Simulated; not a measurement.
In(F)3(OH2) (F3H2InO), SMILES O.[F][In]([F])[F] (of its parts, which are bonded in the computed structure), neutral, multiplicity 1. Atoms are numbered in the order given.

```xyz
7

In     0.1920    -0.1679     0.0000
F     -0.5481    -0.9073     1.6652
F      1.8534     0.8490     0.0000
F     -0.5481    -0.9073    -1.6652
O     -1.6818     1.1517     0.0000
H     -2.1658     0.8212    -0.7778
H     -2.1658     0.8212     0.7778
```

Geometry: B3LYP-D3(BJ)/def2-SVP. The structure was generated by enumeration; whether it is a known compound was not checked. The def2 effective core potentials stand for the cores of In; spin–orbit coupling is left out.

Two levels are set side by side: PBE-D3(BJ)/def2-SVP and B3LYP-D3(BJ)/def2-SVP. Each level has its own optimised geometry; the coordinates shown are those of the second. Differences are taken from unrounded values.

```csv
quantity,B3LYP-D3(BJ)
mean bond length (Å),1.687
bond In1–F2 (Å),1.967
bond In1–F3 (Å),1.948
bond In1–F4 (Å),1.967
bond In1–O5 (Å),2.292
bond O5–H6 (Å),0.974
bond O5–H7 (Å),0.974
```

What does PBE-D3(BJ) give, and how far is it from B3LYP-D3(BJ)? (Estimate from the structure and the level; the computed values follow.)


```tsv
quantity	PBE-D3(BJ)	PBE-D3(BJ) minus B3LYP-D3(BJ)
mean bond length (Å)	1.704	0.017
bond In1–F2 (Å)	1.988	0.022
bond In1–F3 (Å)	1.958	0.010
bond In1–F4 (Å)	1.988	0.022
bond In1–O5 (Å)	2.315	0.023
bond O5–H6 (Å)	0.986	0.012
bond O5–H7 (Å)	0.986	0.012
```

GGA bonds tend to be longer and softer than those of functionals with exact exchange. Differences between two approximate levels are no errors against the true value.
